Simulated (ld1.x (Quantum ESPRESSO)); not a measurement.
Building the TM potential for boron (B) (LDA (PZ), non-relativistic).

The input file (ld1.x (Quantum ESPRESSO) 7.5):

```
&input
   title='B', zed=5., rel=0, dft='PZ', iswitch=3,
   config='[He] 2s2 2p1',
   nld=2, rlderiv=2.85, eminld=-3.0, emaxld=5.0, deld=0.02
 /
 &inputp
   pseudotype=2, tm=.true., lloc=-1, rcloc=2.45,
   nlcc=.true.,
   file_pseudopw='B.UPF', file_wfcaegen='ae.wfc', file_wfcncgen='nc.wfc', file_beta='beta', file_chi='chi'
 /
2
2S  1  0   2.00   0.00  1.15  1.15  0.0
2P  2  1   1.00   0.00  2.60  2.60  0.0
 &test
   configts(1)='2s2 2p1'
 /
```

Command:

```bash
ld1.x < B.in > B.out
```

Resulting log (shortened: banner, matrices, multipoles, cross overlaps and the repeated all-electron block are left out):

```
Program LD1 v.7.5
     --------------------------- All-electron run ----------------------------

     B

     atomic number is  5.00
     dft =PZ   lsd =0 sic =0 latt =0  beta=0.20 tr2=1.0E-14
     Exchange-correlation= PZ
                           (   1   1   0   0   0   0   0)
     mesh =1059 r(mesh) = 101.04461 a.u. xmin = -7.00 dx = 0.01250
     1 Ry =  13.60569312 eV

     n l     nl                  e(Ry)          e(Ha)          e(eV)
     1 0     1S 1( 2.00)       -13.1278        -6.5639      -178.6127
     2 0     2S 1( 2.00)        -0.6898        -0.3449        -9.3855
     2 1     2P 1( 1.00)        -0.2736        -0.1368        -3.7223

     final scf error:  2.8E-15 reached in  32 iterations

     Etot =     -48.686382 Ry,     -24.343191 Ha,    -662.411972 eV

     Ekin =      48.320163 Ry,      24.160081 Ha,     657.429307 eV
     Encl =    -112.965417 Ry,     -56.482708 Ha,   -1536.972792 eV
     Eh   =      23.003832 Ry,      11.501916 Ha,     312.983083 eV
     Exc  =      -7.044960 Ry,      -3.522480 Ha,     -95.851570 eV

     normalization and overlap integrals

     s(1S/1S) =  1.000000  <r> =   0.3323  <r2> =    0.1501  r(max) =   0.2129
     s(2S/2S) =  1.000000  <r> =   1.9660  <r2> =    4.6732  r(max) =   1.5152
     s(2P/2P) =  1.000000  <r> =   2.2889  <r2> =    6.7995  r(max) =   1.5536

     ------------------------ End of All-electron run ------------------------

     --------------------- Generating NC pseudopotential ---------------------

      Generating local potential from pseudized AE potential:
      Matching radius rcloc =   2.4500

      Local pseudo, rcloc= 2.436 Estimated cut-off energy=     4.05 Ry

      Computing core charge for nlcc:

       r > 0.69 : true rho core
       r < 0.69 : rho core = a sin(br)/r    a=   2.12  b=   3.83

      Integrated core pseudo-charge :   0.52

      Wfc   2S  rcut= 1.151  Using Troullier-Martins method

      Wfc   2P  rcut= 2.626  Using Troullier-Martins method

     ------------------- End of pseudopotential generation -------------------

     Computing logarithmic derivative in   2.84861
     Computing logarithmic derivative in   2.84861
     Computing the partial wave expansion
     R is outside the sphere for l=    0 j= 0.00
     R is outside the sphere for l=    1 j= 0.00

     ---------------------- Testing the pseudopotential ----------------------

     B

     atomic number is  5.00   valence charge is  3.00
     dft =PZ   lsd =0 sic =0 latt =0  beta=0.20 tr2=1.0E-14
     mesh =1059 r(mesh) = 101.04461 xmin = -7.00 dx = 0.01250

     n l     nl             e AE (Ry)        e PS (Ry)    De AE-PS (Ry)
     1 0     2S   1( 2.00)       -0.68982       -0.68982       -0.00000
     2 1     2P   1( 1.00)       -0.27358       -0.27358        0.00000

     eps = 1.1E-16  iter =  4

     Etot =     -48.686382 Ry,     -24.343191 Ha,    -662.411972 eV
     Etotps =    -5.709395 Ry,      -2.854697 Ha,     -77.680271 eV

     Ekin =       2.410832 Ry,       1.205416 Ha,      32.801034 eV
     Encl =      -9.528415 Ry,      -4.764208 Ha,    -129.640696 eV
     Ehrt =       3.962587 Ry,       1.981293 Ha,      53.913739 eV
     Ecxc =      -2.190694 Ry,      -1.095347 Ha,     -29.805915 eV
     (Ecc =      -0.532697 Ry,      -0.266348 Ha,      -7.247711 eV)
     Epseu=      -0.363703 Ry,      -0.181852 Ha,      -4.948433 eV

     ---------------------- End of pseudopotential test ----------------------
```

Generation and configuration tests took about 1.7 s on one core of a shared server CPU.

Transferability test of the new file with ld1.x, input:

```
&input
   title='B', zed=5., rel=0, dft='PZ', iswitch=2,
   config='[He] 2s2 2p1'
 /
 &test
   file_pseudo='B.UPF', nconf=10,
   configts(1)='2s2 2p1',
   configts(2)='2s2 2p0',
   configts(3)='2s1 2p0',
   configts(4)='2s2 2p0.5',
   configts(5)='2s2 2p1.3',
   configts(6)='2s1 2p1',
   configts(7)='2s0 2p3',
   configts(8)='2s1 2p2',
   configts(9)='2s2 2p1', lsdts(9)=1,
   configts(10)='2s1 2p0', lsdts(10)=1
 /
```

```bash
ld1.x < B.test.in > B.test.out
```

Pseudopotential blocks of its output, shortened (energy terms left out):

```
     ---------------------- Testing the pseudopotential ----------------------

     n l     nl             e AE (Ry)        e PS (Ry)    De AE-PS (Ry)
     1 0     2S   1( 2.00)       -0.68982       -0.68982       -0.00000
     2 1     2P   1( 1.00)       -0.27358       -0.27358       -0.00000

     eps = 1.9E-17  iter =  4

     Etot =     -48.686382 Ry,     -24.343191 Ha,    -662.411972 eV
     Etotps =    -5.709395 Ry,      -2.854697 Ha,     -77.680270 eV

     ---------------------- End of pseudopotential test ----------------------

          ---------------------- Testing the pseudopotential ----------------------

     n l     nl             e AE (Ry)        e PS (Ry)    De AE-PS (Ry)
     1 0     2S   1( 2.00)       -1.42673       -1.42245       -0.00428
     2 1     2P   1( 0.00)       -0.98950       -0.98001       -0.00949  !

     eps = 3.3E-18  iter =  7

     Etot =     -48.074221 Ry,     -24.037111 Ha,    -654.083104 eV
     Etotps =    -5.100222 Ry,      -2.550111 Ha,     -69.392052 eV
     dEtot_ae =       0.612160 Ry
     dEtot_ps =       0.609173 Ry,   Delta E=       0.002988 Ry

     ---------------------- End of pseudopotential test ----------------------

          ---------------------- Testing the pseudopotential ----------------------

     n l     nl             e AE (Ry)        e PS (Ry)    De AE-PS (Ry)
     1 0     2S   1( 1.00)       -2.30279       -2.29268       -0.01012  !
     2 1     2P   1( 0.00)       -1.87551       -1.84489       -0.03062  !

     eps = 2.9E-18  iter =  7

     Etot =     -46.214891 Ry,     -23.107446 Ha,    -628.785630 eV
     Etotps =    -3.247498 Ry,      -1.623749 Ha,     -44.184457 eV
     dEtot_ae =       2.471491 Ry
     dEtot_ps =       2.461897 Ry,   Delta E=       0.009594 Ry

     ---------------------- End of pseudopotential test ----------------------

          ---------------------- Testing the pseudopotential ----------------------

     n l     nl             e AE (Ry)        e PS (Ry)    De AE-PS (Ry)
     1 0     2S   1( 2.00)       -1.03296       -1.03243       -0.00053
     2 1     2P   1( 0.50)       -0.60252       -0.60040       -0.00211

     eps = 9.8E-18  iter =  7

     Etot =     -48.470002 Ry,     -24.235001 Ha,    -659.467977 eV
     Etotps =    -5.493394 Ry,      -2.746697 Ha,     -74.741439 eV
     dEtot_ae =       0.216380 Ry
     dEtot_ps =       0.216000 Ry,   Delta E=       0.000379 Ry

     ---------------------- End of pseudopotential test ----------------------

          ---------------------- Testing the pseudopotential ----------------------

     n l     nl             e AE (Ry)        e PS (Ry)    De AE-PS (Ry)
     1 0     2S   1( 2.00)       -0.51501       -0.51472       -0.00029
     2 1     2P   1( 1.30)       -0.10998       -0.11005        0.00007

     eps = 8.7E-17  iter =  8

     Etot =     -48.743189 Ry,     -24.371595 Ha,    -663.184873 eV
     Etotps =    -5.766224 Ry,      -2.883112 Ha,     -78.453473 eV
     dEtot_ae =      -0.056807 Ry
     dEtot_ps =      -0.056829 Ry,   Delta E=       0.000022 Ry

     ---------------------- End of pseudopotential test ----------------------

          ---------------------- Testing the pseudopotential ----------------------

     n l     nl             e AE (Ry)        e PS (Ry)    De AE-PS (Ry)
     1 0     2S   1( 1.00)       -1.43249       -1.43713        0.00464
     2 1     2P   1( 1.00)       -0.99522       -0.99495       -0.00027

     eps = 1.5E-17  iter =  7

     Etot =     -47.636984 Ry,     -23.818492 Ha,    -648.134180 eV
     Etotps =    -4.657919 Ry,      -2.328960 Ha,     -63.374219 eV
     dEtot_ae =       1.049398 Ry
     dEtot_ps =       1.051475 Ry,   Delta E=      -0.002077 Ry

     ---------------------- End of pseudopotential test ----------------------

          ---------------------- Testing the pseudopotential ----------------------

     n l     nl             e AE (Ry)        e PS (Ry)    De AE-PS (Ry)
     1 0     2S   1( 0.00)       -0.75241       -0.75629        0.00389
     2 1     2P   1( 3.00)       -0.33189       -0.33491        0.00302

     eps = 6.9E-15  iter = 10

     Etot =     -47.849361 Ry,     -23.924680 Ha,    -651.023717 eV
     Etotps =    -4.871381 Ry,      -2.435691 Ha,     -66.278517 eV
     dEtot_ae =       0.837021 Ry
     dEtot_ps =       0.838013 Ry,   Delta E=      -0.000992 Ry

     ---------------------- End of pseudopotential test ----------------------

          ---------------------- Testing the pseudopotential ----------------------

     n l     nl             e AE (Ry)        e PS (Ry)    De AE-PS (Ry)
     1 0     2S   1( 1.00)       -0.72374       -0.72591        0.00216
     2 1     2P   1( 2.00)       -0.30517       -0.30680        0.00163

     eps = 6.0E-15  iter =  8

     Etot =     -48.268936 Ry,     -24.134468 Ha,    -656.732337 eV
     Etotps =    -5.291667 Ry,      -2.645834 Ha,     -71.996802 eV
     dEtot_ae =       0.417445 Ry
     dEtot_ps =       0.417727 Ry,   Delta E=      -0.000282 Ry

     ---------------------- End of pseudopotential test ----------------------

          ---------------------- Testing the pseudopotential ----------------------

     n l     nl             e AE (Ry)        e PS (Ry)    De AE-PS (Ry)
     1 0     2S   1( 1.00)       -0.71869       -0.71991        0.00122
     2 1     2P   1( 1.00)       -0.29965       -0.30048        0.00082
     1 0     2S   2( 1.00)       -0.64169       -0.63980       -0.00189
     2 1     2P   2( 0.00)       -0.23038       -0.22916       -0.00122

     eps = 3.9E-15  iter =  8

     Etot =     -48.703658 Ry,     -24.351829 Ha,    -662.647023 eV
     Etotps =    -5.727174 Ry,      -2.863587 Ha,     -77.922176 eV
     dEtot_ae =      -0.017276 Ry
     dEtot_ps =      -0.017780 Ry,   Delta E=       0.000504 Ry

     ---------------------- End of pseudopotential test ----------------------

          ---------------------- Testing the pseudopotential ----------------------

     n l     nl             e AE (Ry)        e PS (Ry)    De AE-PS (Ry)
     1 0     2S   1( 1.00)       -2.37824       -2.36822       -0.01002  !
     2 1     2P   1( 0.00)       -1.94653       -1.92020       -0.02634  !
     1 0     2S   2( 0.00)       -2.09104       -2.08244       -0.00860  !
     2 1     2P   2( 0.00)       -1.68051       -1.63921       -0.04130  !

     eps = 2.3E-17  iter =  7

     Etot =     -46.268406 Ry,     -23.134203 Ha,    -629.513727 eV
     Etotps =    -3.300905 Ry,      -1.650453 Ha,     -44.911107 eV
     dEtot_ae =       2.417976 Ry
     dEtot_ps =       2.408489 Ry,   Delta E=       0.009487 Ry

     ---------------------- End of pseudopotential test ----------------------
```
